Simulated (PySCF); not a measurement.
Al2F4H4N2, neutral, multiplicity 1.

```xyz
12

Al     0.0000     0.0000     1.3892
Al     0.0000     0.0000    -1.3892
N      1.3552     0.0000     0.0000
H      1.9664     0.8208     0.0000
H      1.9664    -0.8208     0.0000
F      0.0000    -1.4497     2.2126
F      0.0000     1.4497     2.2126
N     -1.3552     0.0000     0.0000
H     -1.9664     0.8208     0.0000
H     -1.9664    -0.8208     0.0000
F      0.0000    -1.4497    -2.2126
F      0.0000     1.4497    -2.2126
```
Charge 0, spin multiplicity 1.

Geometry: B3LYP-D3(BJ)/def2-SVP. The isomer is the one that the SMILES or the coordinates give; other isomers of the formula were not compared. Other conformers were not sampled.

The numbers are results of PBE0/pcSseg-1 in PySCF, not measurements. Non-relativistic, no solvent.

Computed absolute GIAO shielding of each atom: isotropic value and principal components (ppm):
| atom | σ(iso) | σ11 | σ22 | σ33 | span |
|---|---|---|---|---|---|
| Al1 | 497.4 | 460.7 | 491.4 | 540.1 | 79.4 |
| Al2 | 497.4 | 460.7 | 491.4 | 540.1 | 79.4 |
| N3 | 241.9 | 233.0 | 235.3 | 257.2 | 24.2 |
| H4 | 30.3 | 24.5 | 24.8 | 41.5 | 16.9 |
| H5 | 30.3 | 24.5 | 24.8 | 41.5 | 16.9 |
| F6 | 366.2 | 328.6 | 339.4 | 430.4 | 101.8 |
| F7 | 366.2 | 328.6 | 339.4 | 430.4 | 101.8 |
| N8 | 241.9 | 233.0 | 235.3 | 257.2 | 24.2 |
| H9 | 30.3 | 24.5 | 24.8 | 41.5 | 16.9 |
| H10 | 30.3 | 24.5 | 24.8 | 41.5 | 16.9 |
| F11 | 366.2 | 328.6 | 339.4 | 430.4 | 101.8 |
| F12 | 366.2 | 328.6 | 339.4 | 430.4 | 101.8 |
